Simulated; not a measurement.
`CO[Si](C)(O)Br` and `C[Si](O)(O)Br` differ in one atom or group.

PBE0-D4/def2-TZVP geometries, multiplicity 1. Each molecule was computed in one conformer, which needn't be the lowest.

Scalar relativity is left out up to krypton.

| property | `CO[Si](C)(O)Br` |
| --- | --- |
| LUMO energy (B3LYP/def2-TZVPP) / eV | 0.42 |
| HOMO energy (PBE/def2-TZVPP) / eV | -6.88 |
| LUMO energy (PBE0/def2-TZVPP) / eV | 0.78 |
| LUMO energy (PBE/def2-TZVPP) / eV | -0.12 |
| HOMO energy (B3LYP/def2-TZVPP) / eV | -8.01 |
| size of the dipole moment (ωB97M-V/def2-TZVPP) / D | 1.51 |

What does the change do to each property? (An estimate is asked.)

The program gave:
```csv
property,`C[Si](O)(O)Br`,shift
LUMO energy (B3LYP/def2-TZVPP) / eV,0.22,-0.20
HOMO energy (PBE/def2-TZVPP) / eV,-7.06,-0.18
LUMO energy (PBE0/def2-TZVPP) / eV,0.59,-0.19
LUMO energy (PBE/def2-TZVPP) / eV,-0.29,-0.17
HOMO energy (B3LYP/def2-TZVPP) / eV,-8.14,-0.13
size of the dipole moment (ωB97M-V/def2-TZVPP) / D,0.95,-0.56
```

With PBE0 the HOMO falls by 0.12 eV and the LUMO falls by 0.19 eV, so the gap narrows by about 0.07 eV. PBE moves the HOMO by -0.18 eV and ωB97M-V by -0.11 eV. Dipoles are sizes alone; their direction can turn.

B3LYP here is the variant with VWN-RPA as its local correlation; programs differ in this.

Spin–orbit coupling is left out; it splits and shifts lone-pair levels of the heavy atoms by tenths of an eV.

Positive LUMOs are unbound, so they and the gaps depend on the basis.

Wall-clock times of runs on species here (10 to 13 atoms): PBE0-D4/def2-TZVPP single point (2 runs), 5.5 s each on 2 threads, plus one NVIDIA H100 GPU for one of the runs; PBE0-D4/def2-TZVP vibrational analysis, 87 s on one NVIDIA H100 GPU, with 2 threads. The processor was AMD EPYC 7R13. The hosts and some GPUs were shared, so the times are rough. The program was a development build.
